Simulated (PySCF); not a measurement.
CH₉FGe₂Si (SMILES C[Si](F)([GeH3])[GeH3]), singlet, at a GFN2-xTB geometry. Base run: CASSCF(6,6)/STO-3G (PySCF).

The PySCF input:
```python
from pyscf import gto, scf, mcscf
import numpy

mol = gto.Mole()
mol.atom = '''
    C    -1.18159601   -2.06064413   -0.43930336
    Si   -0.35612523   -0.51148167    0.28150785
    F    -0.64650164   -0.56639444    1.87889182
    Ge   -1.37631603    1.45024912   -0.49134648
    Ge    1.97331694   -0.58535973    0.04758059
    H    -0.76315363   -2.96555986   -0.00595964
    H    -1.03822779   -2.10966077   -1.51553360
    H    -2.25124404   -2.06123093   -0.24538057
    H    -1.98463386    2.32722354    0.55755631
    H    -0.44913795    2.36158583   -1.23868335
    H    -2.49186291    1.20931892   -1.46399414
    H     2.53766691    0.54647162   -0.75813219
    H     2.75907354   -0.55557970    1.32077795
    H     2.47133458   -1.80687086   -0.66545844
'''
mol.basis = 'sto-3g'
mol.verbose = 4
mol.build()

mf = scf.RHF(mol)
mf.kernel()
mc = mcscf.CASSCF(mf, 6, 6)
mc.fix_spin_(ss=0.0)
mc.kernel()
occ = numpy.linalg.eigvalsh(mc.fcisolver.make_rdm1(mc.ci, mc.ncas, mc.nelecas))[::-1]
ss = mc.fcisolver.spin_square(mc.ci, mc.ncas, mc.nelecas)[0]
print('natural occupations', occ.round(4), ' <S^2>', round(ss, 4))
```

Each row names what was changed in the base input (with any setting that the change needs).

```tsv
change	ΔE vs base (kcal/mol)	natural occupations	<S^2> of the state	core-seconds (rough)	outcome
base	0.000	1.99 1.98 1.97 0.03 0.02 0.01	0.00	30	converged
active space = 6 electrons, 8 orbitals	-	-	-	-	not converged
fix_spin_ = off	0.000	1.99 1.98 1.97 0.03 0.02 0.01	0.00	20	converged
orbitals = fixed (CASCI)	18.58	2.00 2.00 1.99 0.01 0.00 0.00	0.00	1	converged
start = MP2 natural orbitals	1.61	1.99 1.98 1.97 0.03 0.02 0.01	0.00	5	converged
active space = 10 electrons, 8 orbitals	-	-	-	-	not converged
active space = 4 electrons, 6 orbitals	10.85	1.98 1.98 0.02 0.01 0.00 0.00	0.00	10	converged
active space = 8 electrons, 8 orbitals	-4.08	2.00 1.98 1.98 1.97 0.03 0.02 0.02 0.00	0.00	10	converged
state_average = 2 states	4.90	-	-	20	converged
active space = 4 electrons, 3 orbitals	18.64	2.00 1.99 0.01	0.00	3	converged
orbitals = fixed (CASCI); correction = SC-NEVPT2	-92.9	2.00 2.00 1.99 0.01 0.00 0.00	0.00	1	converged
```

Active orbitals are taken around the Fermi level unless the row says otherwise; CASSCF can end in different local minima, and two programs can end on different orbitals. State-averaged rows give the lowest state.
